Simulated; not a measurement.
Relaxation of CH8NSi2 (charge +1) (drawn as C[SiH2][SiH+]N). Method: PBE-D3(BJ)/def2-TZVP, restricted.

Input:
```yaml
crystal:
  periodic: [false, false, false]
  atoms:
    - { symbol: Si, position_ang: [-0.705, -0.5302, 0.5469] }
    - { symbol: Si, position_ang: [1.1947, 0.3222, -0.2586] }
    - { symbol: N, position_ang: [2.7625, -0.1614, 0.4529] }
    - { symbol: C, position_ang: [-2.1497, 0.1704, -0.4045] }
    - { symbol: H, position_ang: [-0.8365, -0.1776, 1.9681] }
    - { symbol: H, position_ang: [-0.6858, -1.9932, 0.4021] }
    - { symbol: H, position_ang: [1.1557, 1.2803, -1.3731] }
    - { symbol: H, position_ang: [3.2329, 0.7156, 0.7695] }
    - { symbol: H, position_ang: [3.3382, -0.5535, -0.3252] }
    - { symbol: H, position_ang: [-3.0943, -0.2523, -0.0052] }
    - { symbol: H, position_ang: [-2.0495, -0.0948, -1.4769] }
    - { symbol: H, position_ang: [-2.1631, 1.2744, -0.2959] }
basis:
  gaussian: { orbitals: def2-TZVP }
hamiltonian:
  xc: pbe
  dispersion: d3bj
total_charge: 1
magnetization:
  spin_polarized: false
relax:
  f_tol: 0.004
  max_steps: 150
  escape_saddle: false
```

Output:

```
[...]
the calculation of the forces begins
reference -18396.15807740 eV, -676.0463399805 hartree; 24, 24 occupied and 160, 160 virtual orbitals, 1191 factors
relax step  20: F+E_penalty+E_count = -18396.41867239 eV  Δ(F+E_penalty+E_count) = -8.509e-4 eV  max|allowed force component| = 1.245e-1 eV/Å  Δτ_max = 0.0564 Å  (30 SCF iters, accepted)
these checks for a lower state are left out or cut short: starts, cluster_reference, orbital_swaps, neighbouring_geometries, increment
integrals: 0.10 GiB planned
1191 factors; their error is unknown
mean field: 0.68 GiB planned
mean field evaluation 160: about -18396.1587 eV, gradient 3.1e-1 eV
mean field -18396.15886416 eV, -676.0463688935 hartree, gradient 1.6e-5 eV, S^2 0.000000; 0 other end points of the search recorded, 0 dependent functions left out
the calculation of the forces begins
reference -18396.15891244 eV, -676.0463706679 hartree; 24, 24 occupied and 160, 160 virtual orbitals, 1191 factors
relax step  21: F+E_penalty+E_count = -18396.41948163 eV  Δ(F+E_penalty+E_count) = -8.092e-4 eV  max|allowed force component| = 6.943e-2 eV/Å  Δτ_max = 0.0647 Å  (30 SCF iters, accepted)
these checks for a lower state are left out or cut short: starts, cluster_reference, orbital_swaps, neighbouring_geometries, increment
integrals: 0.10 GiB planned
1191 factors; their error is unknown
mean field: 0.68 GiB planned
mean field -18396.15919972 eV, -676.0463812253 hartree, gradient 1.6e-5 eV, S^2 0.000000; 0 other end points of the search recorded, 0 dependent functions left out
the calculation of the forces begins
reference -18396.15924805 eV, -676.0463830014 hartree; 24, 24 occupied and 160, 160 virtual orbitals, 1191 factors
relax step  22: F+E_penalty+E_count = -18396.41999647 eV  Δ(F+E_penalty+E_count) = -5.148e-4 eV  max|allowed force component| = 8.574e-2 eV/Å  Δτ_max = 0.0682 Å  (30 SCF iters, accepted)
these checks for a lower state are left out or cut short: starts, cluster_reference, orbital_swaps, neighbouring_geometries, increment
integrals: 0.10 GiB planned
1191 factors; their error is unknown
mean field: 0.68 GiB planned
mean field -18396.15944009 eV, -676.0463900586 hartree, gradient 1.9e-5 eV, S^2 0.000000; 0 other end points of the search recorded, 0 dependent functions left out
the calculation of the forces begins
reference -18396.15948842 eV, -676.0463918346 hartree; 24, 24 occupied and 160, 160 virtual orbitals, 1191 factors
relax step  23: F+E_penalty+E_count = -18396.42023489 eV  Δ(F+E_penalty+E_count) = -2.384e-4 eV  max|allowed force component| = 6.709e-2 eV/Å  Δτ_max = 0.0594 Å  (30 SCF iters, accepted)
these checks for a lower state are left out or cut short: starts, cluster_reference, orbital_swaps, neighbouring_geometries, increment
integrals: 0.10 GiB planned
1191 factors; their error is unknown
mean field: 0.68 GiB planned
mean field -18396.15978182 eV, -676.0464026171 hartree, gradient 2.5e-5 eV, S^2 0.000000; 0 other end points of the search recorded, 0 dependent functions left out
the calculation of the forces begins
reference -18396.15983009 eV, -676.0464043910 hartree; 24, 24 occupied and 160, 160 virtual orbitals, 1191 factors
relax step  24: F+E_penalty+E_count = -18396.42059057 eV  Δ(F+E_penalty+E_count) = -3.557e-4 eV  max|allowed force component| = 5.419e-2 eV/Å  Δτ_max = 0.0297 Å  (31 SCF iters, accepted)
these checks for a lower state are left out or cut short: starts, cluster_reference, orbital_swaps, neighbouring_geometries, increment
integrals: 0.10 GiB planned
1191 factors; their error is unknown
mean field: 0.68 GiB planned
mean field evaluation 192: about -18396.1599 eV, gradient 2.5e-5 eV
mean field -18396.15992214 eV, -676.0464077735 hartree, gradient 2.5e-5 eV, S^2 0.000000; 0 other end points of the search recorded, 0 dependent functions left out
the calculation of the forces begins
reference -18396.15997041 eV, -676.0464095474 hartree; 24, 24 occupied and 160, 160 virtual orbitals, 1191 factors
relax step  25: F+E_penalty+E_count = -18396.42078200 eV  Δ(F+E_penalty+E_count) = -1.914e-4 eV  max|allowed force component| = 3.558e-2 eV/Å  Δτ_max = 0.0058 Å  (32 SCF iters, accepted)
these checks for a lower state are left out or cut short: starts, cluster_reference, orbital_swaps, neighbouring_geometries, increment
integrals: 0.10 GiB planned
1191 factors; their error is unknown
mean field: 0.68 GiB planned
mean field -18396.15988961 eV, -676.0464065782 hartree, gradient 2.5e-5 eV, S^2 0.000000; 0 other end points of the search recorded, 0 dependent functions left out
the calculation of the forces begins
reference -18396.15993788 eV, -676.0464083522 hartree; 24, 24 occupied and 160, 160 virtual orbitals, 1191 factors
relax step  26: F+E_penalty+E_count = -18396.42088620 eV  Δ(F+E_penalty+E_count) = -1.042e-4 eV  max|allowed force component| = 1.690e-2 eV/Å  Δτ_max = 0.0095 Å  (32 SCF iters, accepted)
these checks for a lower state are left out or cut short: starts, cluster_reference, orbital_swaps, neighbouring_geometries, increment
integrals: 0.10 GiB planned
1191 factors; their error is unknown
mean field: 0.68 GiB planned
mean field -18396.15991292 eV, -676.0464074347 hartree, gradient 2.5e-5 eV, S^2 0.000000; 0 other end points of the search recorded, 0 dependent functions left out
the calculation of the forces begins
reference -18396.15996117 eV, -676.0464092080 hartree; 24, 24 occupied and 160, 160 virtual orbitals, 1191 factors
relax step  27: F+E_penalty+E_count = -18396.42092819 eV  Δ(F+E_penalty+E_count) = -4.199e-5 eV  max|allowed force component| = 1.113e-2 eV/Å  Δτ_max = 0.0154 Å  (31 SCF iters, accepted)
these checks for a lower state are left out or cut short: starts, cluster_reference, orbital_swaps, neighbouring_geometries, increment
integrals: 0.10 GiB planned
1191 factors; their error is unknown
mean field: 0.68 GiB planned
mean field -18396.15992510 eV, -676.0464078823 hartree, gradient 2.4e-5 eV, S^2 0.000000; 0 other end points of the search recorded, 0 dependent functions left out
the calculation of the forces begins
reference -18396.15997333 eV, -676.0464096548 hartree; 24, 24 occupied and 160, 160 virtual orbitals, 1191 factors
relax step  28: F+E_penalty+E_count = -18396.42094765 eV  Δ(F+E_penalty+E_count) = -1.945e-5 eV  max|allowed force component| = 6.278e-3 eV/Å  Δτ_max = 0.0203 Å  (31 SCF iters, accepted)
these checks for a lower state are left out or cut short: starts, cluster_reference, orbital_swaps, neighbouring_geometries, increment
integrals: 0.10 GiB planned
1191 factors; their error is unknown
mean field: 0.68 GiB planned
mean field -18396.15992737 eV, -676.0464079660 hartree, gradient 1.3e-5 eV, S^2 0.000000; 0 other end points of the search recorded, 0 dependent functions left out
the calculation of the forces begins
reference -18396.15997560 eV, -676.0464097383 hartree; 24, 24 occupied and 160, 160 virtual orbitals, 1191 factors
relax step  29: F+E_penalty+E_count = -18396.42095188 eV  Δ(F+E_penalty+E_count) = -4.235e-6 eV  max|allowed force component| = 3.530e-3 eV/Å  Δτ_max = 0.0029 Å  (24 SCF iters, accepted)
integrals: 0.10 GiB planned
1191 factors; their error is unknown
mean field: 0.68 GiB planned
mean field evaluation 224: about -18391.1055 eV, gradient 4.3e1 eV
mean field -18396.15992737 eV, -676.0464079660 hartree, gradient 1.2e-5 eV, S^2 0.000000; 1 other end points of the search recorded, 0 dependent functions left out
the calculation of the forces begins
reference -18396.15997560 eV, -676.0464097383 hartree; 24, 24 occupied and 160, 160 virtual orbitals, 1191 factors
Total energy: -18396.42100011 eV, -676.0560022120 hartree
Atom 0 at    -0.765358    -0.679754     0.435070 Å, force     0.000533    -0.000987     0.000455 eV/Å
Atom 1 at     1.266090    -0.008817    -0.583984 Å, force     0.003413     0.001570     0.002353 eV/Å
Atom 2 at     2.616327     0.344205     0.331264 Å, force    -0.001816    -0.001151     0.003530 eV/Å
Atom 3 at    -2.179968     0.327878    -0.250947 Å, force    -0.002049     0.002188    -0.000391 eV/Å
Atom 4 at    -0.453561    -0.485857     1.880475 Å, force    -0.001029    -0.000472    -0.000900 eV/Å
Atom 5 at    -0.777038    -2.127034     0.066770 Å, force    -0.000132     0.000902     0.000323 eV/Å
Atom 6 at     1.596399     0.148905    -2.028408 Å, force     0.001528    -0.000097    -0.000892 eV/Å
Atom 7 at     2.633845     0.307921     1.350598 Å, force    -0.000125    -0.000040    -0.003371 eV/Å
Atom 8 at     3.518619     0.610830    -0.064977 Å, force    -0.002027     0.000006    -0.002122 eV/Å
Atom 9 at    -3.108659    -0.040568     0.211280 Å, force     0.001234     0.000515     0.000469 eV/Å
Atom 10 at    -2.271462     0.208833    -1.338772 Å, force     0.000773    -0.000224     0.001109 eV/Å
Atom 11 at    -2.075134     1.393358    -0.008270 Å, force    -0.000304    -0.002210    -0.000565 eV/Å
Dipole moment:     0.558184     0.155090    -0.042463 e Å
```

Vibrations at the relaxed geometry, end of the output:

```
Atom 4 at    -0.453561    -0.485857     1.880475 Å, force    -0.001006    -0.000441    -0.000950 eV/Å
Atom 5 at    -0.777038    -2.127034     0.066770 Å, force    -0.000133     0.000907     0.000326 eV/Å
Atom 6 at     1.596399     0.148904    -2.028408 Å, force     0.001545    -0.000090    -0.000907 eV/Å
Atom 7 at     2.633845     0.307922     1.350599 Å, force    -0.000175    -0.000033    -0.003334 eV/Å
Atom 8 at     3.518619     0.610830    -0.064977 Å, force    -0.002014     0.000013    -0.002124 eV/Å
Atom 9 at    -3.108659    -0.040568     0.211280 Å, force     0.001224     0.000524     0.000474 eV/Å
Atom 10 at    -2.271462     0.208833    -1.338772 Å, force     0.000664    -0.000199     0.001083 eV/Å
Atom 11 at    -2.075134     1.393358    -0.008270 Å, force    -0.000264    -0.002206    -0.000594 eV/Å
Dipole moment:     0.558185     0.155095    -0.042463 e Å
Vibrations: 37.18 108.25 141.12 175.08 309.86 376.77 430.27 578.65 619.70 640.08 675.12 684.46 719.24 824.28 861.99 885.01 893.01 961.61 1243.04 1395.28 1398.19 1536.79 2174.01 2195.00 2203.60 2983.05 3063.24 3082.85 3448.22 3538.53 cm⁻¹, zero-point energy 2.367075 eV
```

Outcome: the intended bonds are there; minimum. Bonds are judged by distance (1.2 times the sum of covalent radii, 1.32 for bridging hydrogen, 1.5 where pieces are held stiffly; atoms across a flat four-ring of two O, N, S or halogen bridges, and doubly bridged s-block atoms, are not joined).
